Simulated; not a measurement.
Input for the program:
Input:
```yaml
crystal:
  periodic: [false, false, false]
  atoms:
    - {symbol: B, position_ang: [-0.62794670, 0.20581187, 0.00211756]}
    - {symbol: N, position_ang: [0.61349641, -0.32545316, -0.00406315]}
    - {symbol: H, position_ang: [-1.60366260, -0.53118715, -0.01153720]}
    - {symbol: H, position_ang: [-0.93659049, 1.42677260, 0.02111374]}
    - {symbol: H, position_ang: [1.38551168, 0.35352733, 0.00827772]}
basis:
  gaussian:
    orbitals: def2-SVP
total_charge: -1
magnetization: {spin_polarized: false}
correlation: {method: ccsd_t, electrons: outside_noble_gas}
accuracy: high
```

Q: What does this run give for the MP2 correlation energy, total energy, T1 diagnostic?

A: 
```yaml
MP2 correlation energy: -0.2765 Eh
total_energy: -81.0975 Eh
T1 diagnostic: 0.016
```

A gas-phase anion may not be bound at this level; its values then depend on the basis.
